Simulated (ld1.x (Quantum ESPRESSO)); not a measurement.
Plane-wave convergence, RRKJ potential for Ra (Z = 88)

ld1.x (Quantum ESPRESSO) 7.5 input, shortened:

```
&input
   title='Ra', zed=88., rel=1, dft='WC', iswitch=3,
   config='[Rn] 6d0 7s0.5 7p0'
 /
 &inputp
   pseudotype=2, tm=.false., lloc=1,
   nlcc=.false.
 /
3
6S  1  0   2.00   0.00  2.50  2.50  0.0
6D  3  2   0.00   0.00  3.65  3.65  0.0
6P  2  1   6.00   0.00  3.25  3.25  0.0
 &test
   configts(1)='6s2 6p6 6d0 7s0.5 7p0'
 /
```

Occupied shells without a wave of their own: 7s. They enter only through the test configuration that unscreens the potential.

The pseudo-atom Hamiltonian at the reference potential is diagonalised in spherical Bessel functions j_l(qr) that vanish at 20 bohr, with q² up to the cutoff. All-electron valence levels (Ry): 6s -3.2284, 7s -0.7332, 6d -0.6440, 6p -1.8658, 7p -0.4800.

Problem. How do the lowest levels (Ry) of each channel move with the cutoff, and are there ghosts?

Solution.

```json
{"cutoff (Ry)": "8", "s #1": "-3.1597", "s #2": "-0.9754", "s #3": "-0.4013", "d #1": "-0.6451", "p #1": "-1.8675", "p #2": "-0.4949", "p #3": "-0.2153", "f #1": "-0.2136", "f #2": "-0.0965", "Σ f·Δε (mRy)": "164.8"}
{"cutoff (Ry)": "10", "s #1": "-3.1929", "s #2": "-0.9934", "s #3": "-0.4197", "d #1": "-0.6451", "p #1": "-1.8676", "p #2": "-0.4958", "p #3": "-0.2158", "f #1": "-0.2140", "f #2": "-0.0970", "Σ f·Δε (mRy)": "89.0"}
{"cutoff (Ry)": "12", "s #1": "-3.2169", "s #2": "-1.0025", "s #3": "-0.4320", "d #1": "-0.6452", "p #1": "-1.8679", "p #2": "-0.4958", "p #3": "-0.2158", "f #1": "-0.2140", "f #2": "-0.0970", "Σ f·Δε (mRy)": "34.3"}
{"cutoff (Ry)": "15", "s #1": "-3.2281", "s #2": "-1.0059", "s #3": "-0.4373", "d #1": "-0.6452", "p #1": "-1.8683", "p #2": "-0.4959", "p #3": "-0.2158", "f #1": "-0.2140", "f #2": "-0.0970", "Σ f·Δε (mRy)": "8.0"}
{"cutoff (Ry)": "18", "s #1": "-3.2314", "s #2": "-1.0067", "s #3": "-0.4387", "d #1": "-0.6452", "p #1": "-1.8683", "p #2": "-0.4959", "p #3": "-0.2158", "f #1": "-0.2140", "f #2": "-0.0970", "Σ f·Δε (mRy)": "0.8"}
{"cutoff (Ry)": "21", "s #1": "-3.2315", "s #2": "-1.0068", "s #3": "-0.4387", "d #1": "-0.6452", "p #1": "-1.8683", "p #2": "-0.4959", "p #3": "-0.2158", "f #1": "-0.2140", "f #2": "-0.0970", "Σ f·Δε (mRy)": "0.7"}
{"cutoff (Ry)": "25", "s #1": "-3.2316", "s #2": "-1.0068", "s #3": "-0.4388", "d #1": "-0.6452", "p #1": "-1.8683", "p #2": "-0.4959", "p #3": "-0.2158", "f #1": "-0.2140", "f #2": "-0.0970", "Σ f·Δε (mRy)": "0.5"}
{"cutoff (Ry)": "400", "s #1": "-3.2318", "s #2": "-1.0068", "s #3": "-0.4389", "d #1": "-0.6452", "p #1": "-1.8683", "p #2": "-0.4959", "p #3": "-0.2158", "f #1": "-0.2140", "f #2": "-0.0970", "Σ f·Δε (mRy)": "0.0"}
```

Result: no extra level below or beside the all-electron valence levels (s, d, p, f tested); 10 mRy is reached at 15 Ry and 1 mRy at 18 Ry.

The potential misses its own reference levels by up to 3.8 eV, so it is not fit for use. 3 of 7 tests not solved or not reliable.

Timing: the run behind this took 2.5 s (wall time) on one thread (processor not recorded).
